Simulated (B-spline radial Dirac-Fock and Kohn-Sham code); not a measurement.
**3d3/2 emission of Bk³⁺**

System: berkelium as Bk³⁺ in the configuration [Rn] 5f8.

Input of the calculation (task.json; shells as n, l, electrons):

```json
{"items": [{
  "Z": 97,
  "q": 3,
  "cfg": [[1, 0, 2], [2, 0, 2], [2, 1, 6], [3, 0, 2], [3, 1, 6], [3, 2, 10], [4, 0, 2], [4, 1, 6], [4, 2, 10], [4, 3, 14], [5, 0, 2], [5, 1, 6], [5, 2, 10], [5, 3, 8], [6, 0, 2], [6, 1, 6]],
  "A": 247,
  "rrms": 5.8153,
  "do": ["binding", "quiet", "decay"],
  "holes": ["K", "L1", "L2", "L3", "M1", "M2", "M3", "M4", "M5", "N1", "N2", "N3", "N4", "N5", "N6", "N7"]
}]}
```

Run with: `python xray_run.py task.json out`

Method: a relativistic independent-particle model: LDA orbitals of the hole state, radiative multipoles to third order, Auger rates from the Coulomb interaction with a continuum orbital, Dirac-Fock energies. Computed with a B-spline atomic structure program.

| line | multipole | energy (eV) | rate (s⁻¹) | share (%) |
| --- | --- | --- | --- | --- |
| M4-N2 | E1 | 2786.9 | 1.54e+13 | 3.91 |
| M4-N3 | E1 | 3100.7 | 1.25e+12 | 0.318 |
| M4-N6 | E1 | 3842.6 | 3.50e+14 | 89.0 |
| M4-O2 | E1 | 4027.6 | 3.72e+12 | 0.946 |
| M4-O3 | E1 | 4105.2 | 3.05e+11 | 0.0775 |
| M4-P2 | E1 | 4325.2 | 6.68e+11 | 0.170 |
| M4-O6 | E1 | 4354.1 | 2.19e+13 | 5.57 |

The listed lines hold 100.0 % of the radiative rate. The radiative width is 0.259 eV in the length form and 0.261 eV in the velocity form; the two differ because the transition energies are not eigenvalue differences of the potential that gave the orbitals.
